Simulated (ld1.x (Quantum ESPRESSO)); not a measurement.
# Plane-wave convergence, ultrasoft potential for polonium (Po)

Po, ultrasoft, made with ld1.x (Quantum ESPRESSO) 7.5 (PBE, scalar-relativistic). Core [Xe] 4f14, reference 5d10 6s2 6p4. Waves: 6s (bound): rcut 1.55, rcutus 1.95 bohr; 6s channel at 0.25 Ry: rcut 1.55, rcutus 1.95 bohr; 6p (bound): rcut 1.75, rcutus 2.20 bohr; 6p channel at -0.1 Ry: rcut 1.75, rcutus 2.20 bohr; 5d (bound): rcut 1.25, rcutus 1.60 bohr; 5d channel at -0.4 Ry: rcut 1.25, rcutus 1.60 bohr. Local part: all-electron potential smoothed inside 1.55 bohr (lloc = -1). Core correction: a·sin(br)/r model core inside 1.35 bohr. Augmentation charge: built from norm-conserving waves at rcut, not smoothed further.

The pseudo-atom Hamiltonian at the reference potential is diagonalised in spherical Bessel functions j_l(qr) that vanish at 20 bohr, with q² up to the cutoff. All-electron valence levels (Ry): 6s -1.2430, 6p -0.4132, 5d -2.4423.

Question: How do the lowest levels (Ry) of each channel move with the cutoff, and are there ghosts?

Answer:

| cutoff (Ry) | s #1 | s #2 | s #3 | p #1 | p #2 | d #1 | f #1 | Σ f·Δε (mRy) |
| --- | --- | --- | --- | --- | --- | --- | --- | --- |
| 8 | -1.2396 | -0.0496 | 0.0633 | -0.4128 | 0.0236 | -0.6342 | 0.1110 | 18089.8 |
| 15 | -1.2453 | -0.5360 | -0.0498 | -0.4131 | 0.0236 | -1.6857 | 0.1110 | 7571.3 |
| 21 | -4.8105 | -1.2429 | -0.0499 | -0.4132 | 0.0236 | -2.2078 | 0.1110 | 2346.1 |
| 35 | -7.2347 | -1.2430 | -0.0499 | -0.4132 | 0.0236 | -2.4300 | 0.1110 | 123.7 |
| 50 | -7.5599 | -1.2430 | -0.0499 | -0.4132 | 0.0236 | -2.4412 | 0.1110 | 11.0 |
| 70 | -7.5893 | -1.2431 | -0.0499 | -0.4132 | 0.0236 | -2.4421 | 0.1110 | 1.8 |
| 90 | -7.5918 | -1.2431 | -0.0499 | -0.4132 | 0.0236 | -2.4422 | 0.1110 | 1.1 |
| 120 | -7.5919 | -1.2431 | -0.0499 | -0.4132 | 0.0236 | -2.4423 | 0.1110 | 0.3 |
| 400 | -7.5919 | -1.2431 | -0.0499 | -0.4132 | 0.0236 | -2.4423 | 0.1110 | 0.0 |

Result: ghost state, extra bound levels that the all-electron valence spectrum of the same l lacks: s at -103.3 eV (a true bound ghost makes a file unfit for plane-wave use); 10 mRy is reached at 55 Ry and 1 mRy at 100 Ry.

Test run stopped at test 4 of 7 (negative rho).

The run behind this needed 3.1 s of wall time on one thread (processor not recorded).
